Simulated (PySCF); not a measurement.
# Spin-rotation constants: `Cn1cc[n+](C)[c-]1->[Cu][Br]`, C₅H₈BrCuN₂

Geometry (Å), atoms numbered from 1 in this order:
```xyz
17

Cu    0.1361   -0.1310   -2.4100
C     0.0257   -0.0239   -0.4776
N     0.6683    0.8436    0.3352
C     1.5667    1.8779   -0.0965
C     0.3430    0.6071    1.6421
C    -0.5240   -0.4328    1.6491
N    -0.7066   -0.8057    0.3463
C    -1.5609   -1.8827   -0.0709
H     1.1755    2.8600    0.1741
H     2.5461    1.7471    0.3664
H     1.6744    1.8243   -1.1793
H     0.7459    1.1866    2.4467
H    -1.0159   -0.9275    2.4607
H    -1.5355   -1.9535   -1.1580
H    -1.2186   -2.8273    0.3555
H    -2.5877   -1.7006    0.2513
Br    0.2676   -0.2615   -4.6351
```

Computed with GIAO B3LYP/def2-SVP (def2-TZVP on Cu) magnetisability, rotational g tensor and spin-rotation constants, non-relativistic, gas phase in PySCF. Geometry: GFN2-xTB.

The calculation is non-relativistic, which matters for the atoms heavier than Zn.

Q: Give the nuclear spin-rotation constants along the inertial axes (H = +C I·J) beside the isotropic shieldings.

A: Rotational constants 2.0926, 0.4141, 0.3472 GHz. A star marks the isotopologue with that one atom substituted, in its own axes.
```tsv
atom	isotope	Caa (kHz)	Cbb (kHz)	Ccc (kHz)	mean (kHz)	σ (ppm)
Cu1	63Cu	0.669	1.373	1.030	1.024	1040.2
N3	14N	0.246	0.063	0.019	0.109	78.2
N7	14N	0.247	0.063	0.019	0.110	78.1
H9	1H	-0.208	-0.029	-0.001	-0.079	28.3
H10	1H	-0.199	-0.027	-0.004	-0.077	28.3
H11	1H	0.092	-0.038	-0.036	0.006	27.2
H12	1H	0.032	-0.010	-0.041	-0.006	25.2
H13	1H	0.031	-0.009	-0.041	-0.007	25.2
H14	1H	0.092	-0.038	-0.036	0.006	27.2
H15	1H	-0.207	-0.028	-0.002	-0.079	28.3
H16	1H	-0.200	-0.028	-0.004	-0.077	28.3
Br17	79Br	0.092	0.150	0.201	0.148	2907.3
C2	13C*	0.784	0.233	0.071	0.363	11.2
C4	13C*	0.345	0.053	0.064	0.154	155.2
C5	13C*	0.817	0.125	0.054	0.332	74.4
```
For the geometry as given, no vibrational averaging.

Cost: the PySCF run behind this (17 atoms in its input) took 64 s on one thread of Arm Neoverse V1, with a peak memory of 1.4 GiB. The host was shared with other jobs.
